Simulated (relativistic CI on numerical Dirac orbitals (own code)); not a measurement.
**Radial parameters of Og49+**

Method of calculation: Dirac-Coulomb-Breit CI, orbitals from a KLI potential per configuration, a model potential for QED, unscaled Slater integrals (own radial code, finite nucleus).

Slater integrals F^k, G^k are unscaled and averaged over j, outside the closed core [Kr] 4d10 4f14; ζ comes from projecting the Hamiltonian with its Breit term on Σ l·s of the shell.

- 5s2.5p6.5d: ζ(5d) = 185580 cm⁻¹; <r>(5d) = 0.4657, <r^2>(5d) = 0.2446 (bohr units).
- 5s2.5p6.5f: ζ(5f) = 36847 cm⁻¹; <r>(5f) = 0.4766, <r^2>(5f) = 0.2579 (bohr units).
- 5s2.5p5.5d2: ζ(5p) = 2.0126e+06, F^2(5d,5d) = 219990, F^4(5d,5d) = 152730, F^2(5p,5d) = 225030, G^1(5p,5d) = 270900, G^3(5p,5d) = 174080, ζ(5d) = 186240 cm⁻¹; <r>(5p) = 0.4305, <r^2>(5p) = 0.2088, <r>(5d) = 0.4655, <r^2>(5d) = 0.2444 (bohr units).

(1) Give the Racah parameters of the d shell in 5s2.5p5.5d2.

Averages of the first 10 configurations, taken without configuration mixing, which lowers the lowest level and can move excited configurations by several eV; other configurations of the list can lie among them:

```json
{"Configuration": "5s2.5p6.5d", "Parity": "even", "States": "10", "Average energy above the lowest level (eV)": "36.0"}
{"Configuration": "5s2.5p6.5f", "Parity": "odd", "States": "14", "Average energy above the lowest level (eV)": "310.2"}
{"Configuration": "5s2.5p5.5d2", "Parity": "odd", "States": "270", "Average energy above the lowest level (eV)": "386.9"}
{"Configuration": "5s2.5p6.5g", "Parity": "even", "States": "18", "Average energy above the lowest level (eV)": "553.4"}
{"Configuration": "5s2.5p6.6s", "Parity": "even", "States": "2", "Average energy above the lowest level (eV)": "409.0"}
{"Configuration": "5s2.5p5.5d.5f", "Parity": "even", "States": "840", "Average energy above the lowest level (eV)": "658.9"}
{"Configuration": "5s.5p6.5d2", "Parity": "even", "States": "90", "Average energy above the lowest level (eV)": "772.9"}
{"Configuration": "5s2.5p5.5d.5g", "Parity": "odd", "States": "1080", "Average energy above the lowest level (eV)": "902.3"}
{"Configuration": "5s2.5p6.6p", "Parity": "odd", "States": "6", "Average energy above the lowest level (eV)": "588.8"}
{"Configuration": "5s.5p6.5d.5f", "Parity": "odd", "States": "280", "Average energy above the lowest level (eV)": "1045.6"}
```

Results:

(1) B = F²/49 − 5F⁴/441 = 2758 cm⁻¹ and C = 35F⁴/441 = 12121 cm⁻¹.

Run time: the run behind this took 1.7 s (wall time) on one thread of Intel Xeon 6975P-C (Granite Rapids). The host was shared with other jobs, which can slow a run.
